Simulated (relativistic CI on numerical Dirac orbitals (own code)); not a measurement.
Bk XCV: sensitivity of the levels to the model

Base calculation: Dirac-Coulomb-Breit CI, orbitals from a KLI potential per configuration, a model potential for QED, unscaled Slater integrals.

CI space (outside the closed core 1s2): 2s, 2p, 3s, 3p, 3d, 4s, 4p, 4d, 4f, 5s, 5p, 5d, 5f, 5g, 6s, 6p, 6d. Levels of other configurations are missing.

The lowest level and the first level of each name with at least 55 % of one term (blank where a level has no safe partner in the second run):

| Level | Base (eV) | Shift (eV) |
| --- | --- | --- |
| 2s ²S1/2 | 0.0 | 0.0 |
| 2p ²P°1/2 | 310.5 | +46.9 |
| 2p ²P°3/2 | 5750.0 | +47.7 |
| 3s ²S1/2 | 21511.6 | +43.3 |
| 3p ²P°1/2 | 21590.3 | +57.3 |
| 3p ²P°3/2 | 23217.6 | +57.1 |
| 3d ²D3/2 | 23227.3 | +60.8 |
| 3d ²D5/2 | 23625.5 | +60.0 |
| 4s ²S1/2 | 28760.9 | +53.7 |
| 4p ²P°1/2 | 28791.6 | +59.4 |
| 4p ²P°3/2 | 29468.9 | +59.3 |
| 4d ²D3/2 | 29473.3 | +60.8 |
| 4f ²F°5/2 | 29642.8 | +61.0 |
| 4d ²D5/2 | 29643.0 | +60.5 |
| 4f ²F°7/2 | 29722.9 | +60.8 |
| 5s ²S1/2 | 32008.7 | +57.3 |
| 5p ²P°1/2 | 32023.7 | +60.2 |
| 5p ²P°3/2 | 32365.7 | +60.1 |
| 5d ²D3/2 | 32368.0 | +60.8 |
| 5f ²F°5/2 | 32454.9 | +60.9 |
| 5d ²D5/2 | 32455.0 | +60.7 |
| 5g ²G7/2 | 32496.1 | +60.9 |

At this charge energies of transitions that change n are usually good to better than 1 %, and those within a shell (Δn = 0) to a few per cent.

Question: One thing was changed in a second run, which moved the levels as shown. Which?
A. Breit term removed
B. QED terms removed
C. valence Slater integrals scaled by 0.9
D. configuration mixing switched off

Answer: B. QED terms removed. QED shifts follow the density of s (and p1/2) electrons at the nucleus, so configurations move by their count of such electrons; where none moves, the smaller shifts of p3/2 electrons and of j = l + 1/2 against j = l − 1/2 set the pattern.

Cost: of two timed runs behind this, the shorter needed 0.32 s of wall time and the longer 1.4 s, on one thread (processor not recorded).
